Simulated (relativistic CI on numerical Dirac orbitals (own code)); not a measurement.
**One change at a time: Md66+**

Base calculation: Dirac-Coulomb-Breit CI, orbitals from a KLI potential per configuration, model QED (radiative potential, 1s self-energy scaled to tabulated hydrogen-like ionisation energies), unscaled Slater integrals.

Configuration list (outside the closed core [Ar] 3d10): 4s²4p⁵, 4s²4p⁴4d, 4s4p⁶, 4s²4p⁴4f, 4s4p⁵4d, 4s4p⁵4f, 4s²4p³4d4f, 4s4p⁴4d², 4p⁶4d, 4p⁶4f, 4s4p⁴4f², 4s²4p⁴5s, 4p⁵4d4f, 4s²4p³4f5s, 4s²4p⁴5p, 4s4p⁴4d5s, 4p⁶5s, 4s²4p⁴5d, 4s4p⁵5s, 4s²4p⁴5f, 4s²4p⁴5g, 4s4p⁵5p, 4p⁵4f5s, 4s4p⁵5d, 4s²4p⁴6s, 4s4p⁵5f, 4s²4p⁴6p, 4s²4p³4d², 4s²4p²4d³, 4s²4p²4d²4f, 4s4p³4d³, 4s4p³4d²4f, 4s²4p²4d²5s, 4p⁵4d², 4p⁴4d³, 4p⁴4d²4f, 4p⁴4d²5s, 4p⁵4d5s, 4p⁴4d4f5s, 4p⁴4d5s², 4s²4p³5s², 4s²4p²4d5s², 4s²4p²4f5s², 4s4p³4d5s², 4s4p³4f5s². Double excitations out of closed p, d and f shells are left out; levels of such configurations are missing from the list, as are those of other unlisted configurations, and high levels can miss mixing partners. These lack a partner that the ground configuration has and come out too high: 4s²4p⁴5p, 4s²4p⁴5d, 4s4p⁵5s, 4s²4p⁴5f, 4s²4p⁴5g.

The lowest level and the first level of each name with at least 55 % of one term (blank where a level has no safe partner in the second run):

| Level | Base (eV) | Shift (eV) |
| --- | --- | --- |
| 4s²4p⁵ ²P°3/2 | 0.000 | 0.000 |
| 4s²4p⁴4d ²D3/2 | 270.856 |  |
| 4s²4p⁴4d ⁴F9/2 | 351.766 | -123.231 |
| 4s²4p⁴4d ²P1/2 | 358.822 | -129.058 |
| 4s²4p⁴4d ²D5/2 | 372.409 |  |
| 4s²4p⁵ ²P°1/2 | 510.644 | -510.643 |
| 4s²4p⁴4f ⁴G°11/2 | 683.081 |  |
| 4s²4p⁴4f ²F°7/2 | 692.610 |  |
| 4s4p⁶ ²S1/2 | 701.453 | -560.350 |
| 4s²4p⁴4d ⁴D1/2 | 752.296 |  |
| 4s²4p⁴4d ²G7/2 | 766.559 | -529.160 |

At this charge energies of transitions that change n are usually good to better than 1 %, and those within a shell (Δn = 0) to a few per cent.

(1) One thing was changed in a second run, which moved the levels as shown. Which?
A. configuration mixing switched off
B. non-relativistic limit
C. QED terms removed
D. one mean potential for all configurations
E. Breit term removed

Answers

(1) B. Non-relativistic limit. Without relativity the fine structure collapses and s electrons lose their extra binding.

LS names give the leading component of a level, which can be under half, so a name can repeat, a term be missing and a line seem to break the LS rules.

Cost: of two timed runs behind this, the shorter took 17 s of wall time and the longer 21 s, on one thread of Intel Xeon Platinum 8223CL (Skylake/Cascade Lake). The hosts were shared with other jobs.
